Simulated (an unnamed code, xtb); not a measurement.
**CH9AlGaNO: which of two structures lies lower**

We compare a, a singlet given by its coordinates, with b, a singlet given by its coordinates. Both are isolated molecules in the gas phase, relaxed with r2SCAN-D4/def2-SVP.

a (Å):

```yaml
atoms:
  - { symbol: C, position_ang: [0.5124, -1.6145, -2.6277] }
  - { symbol: Al, position_ang: [-1.8751, 0.5105, 0.0691] }
  - { symbol: Ga, position_ang: [0.4579, 0.0958, -1.6701] }
  - { symbol: N, position_ang: [-1.3875, 0.9150, -1.7882] }
  - { symbol: O, position_ang: [-0.1901, -0.2422, 0.1805] }
  - { symbol: H, position_ang: [-0.4109, -2.1891, -2.4502] }
  - { symbol: H, position_ang: [0.6213, -1.4637, -3.7140] }
  - { symbol: H, position_ang: [1.3629, -2.2319, -2.2971] }
  - { symbol: H, position_ang: [1.5470, 1.2163, -1.6039] }
  - { symbol: H, position_ang: [0.3412, -0.4744, 0.9486] }
  - { symbol: H, position_ang: [-1.3659, 1.9124, -2.0121] }
  - { symbol: H, position_ang: [-1.9768, 0.4740, -2.4978] }
  - { symbol: H, position_ang: [-3.0291, -0.5908, 0.1095] }
  - { symbol: H, position_ang: [-1.9795, 1.8468, 0.9371] }
```

Close contacts (Å): C1–Ga3 1.96, Al2–N4 1.96, Al2–O5 1.85, Ga3–N4 2.02, Ga3–O5 1.99, C1–H6 1.10, C1–H7 1.10, C1–H8 1.10, Al2–H13 1.60, Al2–H14 1.60, Ga3–H9 1.56, N4–H11 1.02, N4–H12 1.02, O5–H10 0.96.

b (Å):

| atom | x (Å) | y (Å) | z (Å) |
| --- | --- | --- | --- |
| C | -0.6575 | -1.9324 | -0.1076 |
| Al | -0.1151 | -2.2069 | -3.0077 |
| Ga | -0.5625 | 0.4523 | -1.8865 |
| N | -1.0515 | -1.4527 | -1.4472 |
| O | 0.4054 | -0.4645 | -3.3497 |
| H | -0.8956 | -3.0004 | 0.0276 |
| H | 0.4292 | -1.8155 | 0.0153 |
| H | -1.1517 | -1.3621 | 0.6964 |
| H | -2.0632 | -1.5669 | -1.5566 |
| H | -1.1626 | -2.7207 | -4.0984 |
| H | 1.0980 | -3.1224 | -2.5252 |
| H | -1.7702 | 1.2233 | -2.5088 |
| H | 0.4748 | 0.9898 | -0.8522 |
| H | 0.7590 | -0.0605 | -4.1488 |

Close contacts (Å): C1–N4 1.48, Al2–N4 1.97, Al2–O5 1.85, Ga3–N4 2.02, Ga3–O5 1.98, C1–H6 1.10, C1–H7 1.10, C1–H8 1.10, Al2–H10 1.60, Al2–H11 1.59, Ga3–H12 1.56, Ga3–H13 1.56, N4–H9 1.02, O5–H14 0.96.

Problem. Estimate which is lower in electronic energy at CCSD(T)/def2-SVP + ΔMP2/def2-TZVPP, and by roughly how much.

Solution. The CCSD(T)/def2-SVP + ΔMP2/def2-TZVPP calculation puts structure a lower, by 18.2 kcal/mol.

Level by level:

```
                             level            geometry  E(b) − E(a) (kcal/mol)  departure from the last row (kcal/mol)  job, with rough time for the two
                          GFN2-xTB            GFN2-xTB                      −1.0                                   −19.2                      optimisation
                         HF/STO-3G            GFN2-xTB                      +6.2                                   −11.9               single point, 1.9 s
      r2SCAN-D4/def2-SVP//GFN2-xTB            GFN2-xTB                     +15.4                                    −2.8               single point, 9.6 s
                r2SCAN-D4/def2-SVP  r2SCAN-D4/def2-SVP                     +15.8                                    −2.4             optimisation, 4.4 min
                       HF/def2-SVP  r2SCAN-D4/def2-SVP                     +14.5                                    −3.7           part of the CCSD(T) run
                      MP2/def2-SVP  r2SCAN-D4/def2-SVP                     +16.4                                    −1.8           part of the CCSD(T) run
                  CCSD(T)/def2-SVP  r2SCAN-D4/def2-SVP                     +14.9                                    −3.3                      single point
CCSD(T)/def2-SVP + ΔMP2/def2-TZVPP  r2SCAN-D4/def2-SVP                     +18.2                                                     single point, 2.5 min
```

GFN2-xTB puts the two in the other order. The largest departure from CCSD(T)/def2-SVP + ΔMP2/def2-TZVPP is that of GFN2-xTB, 19.2 kcal/mol. The last row adds to CCSD(T) the change of the MP2 difference between the two basis sets, here +3.3 kcal/mol, a large step that makes the value less sure.

With harmonic frequencies from r2SCAN-D4/def2-SVP (ideal gas, rigid rotor, one conformer each, 298.15 K, 1 atm): on the last row, ΔE + ΔZPE = +18.0, ΔH = +17.6, ΔG = +18.7 kcal/mol.

The correlated steps freeze 17 core orbitals; the filled d shell of Ga is correlated, in a basis made for valence electrons. Run with the unnamed code, xtb 6.7.1; the last row on 2 threads of Intel(R) Xeon(R) Processor @ 2.50GHz (Skylake/Cascade Lake) on a shared host.
